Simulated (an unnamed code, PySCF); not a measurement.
This PySCF input computes a BLYP/def2-TZVPD energy:

```python
from pyscf import gto, scf, dft

mol = gto.M(
    atom='''
    Te   -0.00000000   -0.00000000   -0.03160507
    H     0.00000000    0.00000000    1.64346381
    ''',
    basis='def2-tzvpd',
    ecp='def2-tzvp',
    charge=1,
    spin=2,
    symmetry='C2v',
    verbose=4,
)

mf = dft.UKS(mol, xc='blyp').density_fit(auxbasis='def2-universal-jkfit')
mf.grids.level = 3
mf.conv_tol = 1e-9
mf.max_cycle = 100
mf.max_memory = 1500
mf.kernel()
if not mf.converged:
    mf = mf.newton()
    mf.kernel(mf.make_rdm1())
mf.analyze()
```

Write the same calculation for the unnamed code and say what it gives.


Unnamed-code input:
```yaml
crystal:
  periodic: [false, false, false]
  atoms:
    - {symbol: Te, position_ang: [-0.00000000, -0.00000000, -0.03160507]}
    - {symbol: H, position_ang: [0.00000000, 0.00000000, 1.64346381]}
basis:
  gaussian:
    orbitals: def2-TZVPD
hamiltonian:
  xc: {name: BLYP}
total_charge: 1
magnetization: {spin_polarized: true, initial_magnetization: 2}
output: {forces: true}
```
It gives -268.21924 Eh, and PySCF -268.21928 Eh, a difference of 0.04 mEh, from the treatment of integrals and grids.
